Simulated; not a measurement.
Program: an electronic-structure code.

The input (input.yaml):

```yaml
crystal:
  periodic: [false, false, false]
  atoms:
    - { symbol: B, position_ang: [-0.038458, -0.008439, 0.062911] }
    - { symbol: "N", position_ang: [-0.006868, 0.000484, 1.402806] }
    - { symbol: H, position_ang: [-0.921669, -0.118878, 2.050872] }
    - { symbol: H, position_ang: [0.955081, 0.145592, 1.999224] }
    - { symbol: Cl, position_ang: [1.555186, 0.11273, -0.825706] }
    - { symbol: Cl, position_ang: [-1.541694, -0.111108, -0.818199] }
basis:
  gaussian: { orbitals: STO-3G }
hamiltonian:
  xc: cam_b3lyp
md:
  timestep: 0.5
  n_steps: 25
  ensemble: npt_langevin
  temperature: 400.0
  initial_velocities: maxwell_boltzmann
  seed: 751444
  friction: 0.001
  pressure: 1.0
```

Command:

```bash
$ dft run input.yaml --threads 1 --pin off --max-ram 2048MiB --backend cpu --events-out ev --progress --plain --runs-dir out
```

Q: Does this input run?

A: The program refused the input.

```
Error: invalid value for `basis.gaussian`: such a run doesn't read md.pressure; remove what it names
```

Run time: the CAM-B3LYP/STO-3G dynamics run behind this (6 atoms in its input) lasted 0.03 s of wall time on one thread of Arm Neoverse V1. The host was shared, so the time is rough. The program was a development build.
